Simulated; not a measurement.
Reactions of C2H10AlNSi (`CC[N]([AlH2])[SiH3]`).

Program: an electronic-structure code. Geometries: PBE0-D4/def2-TZVP. ΔE: electronic, gas phase. CBS: MP2 limit from def2 TZ/QZ plus the TZ coupled-cluster correction, frozen cores. This one scheme is used for every species. DFT in def2-TZVPP. For Ga, Ge outer-core shells are correlated without core-valence functions, which leaves a few kJ/mol of doubt a bond. Scalar relativity is left out up to krypton. Each species was taken in one conformer, which may not be the lowest.

| reaction | CCSD/CBS(def2) (kJ/mol) | RPA@PBE/def2-TZVPP (kJ/mol) | B97M-V (kJ/mol) | revPBE-D4 (kJ/mol) |
| --- | --- | --- | --- | --- |
| `CC[N]([AlH2])[SiH3]` + `C[Si](N)(O)Cl` → `N[Si](O)([SiH3])Cl` + `CC[N](C)[AlH2]` | 148 | 140 | 140 | 123 |
| `CC[N]([AlH2])[SiH3]` + CH₃SH → `CS[SiH3]` + `CC[NH][AlH2]` | -7 | -1 | -13 | -15 |
| `CC[N]([AlH2])[SiH3]` + `[OH][GaH][F]` → `CC[O][GaH][F]` + `[AlH2][NH][SiH3]` | 0 | 0 | -4 | 5 |
| `CC[N]([AlH2])[SiH3]` + `O[SiH2][GeH3]` → `[SiH3]O[SiH2][GeH3]` + `CC[NH][AlH2]` | -60 | -56 | -59 | -47 |

Q: Give the CCSD(T)/CBS values in the same order. (Best estimate.)

A: The calculation gave: 146, -7, 2, -56 kJ/mol.

Largest T1 diagnostic: 0.015, for `[OH][GaH][F]`.

Wall-clock times of runs on species here (5 to 15 atoms): revPBE-D4/def2-TZVPP single point (12 runs), 0.3 to 4.1 s each; PBE0-D4/def2-TZVP vibrational analysis (12 runs), 7.5 s to 5.6 min each. They ran on 2 to 4 threads of various Arm Neoverse and Intel Xeon processors (where recorded). Some hosts were shared, and the program was a development build.
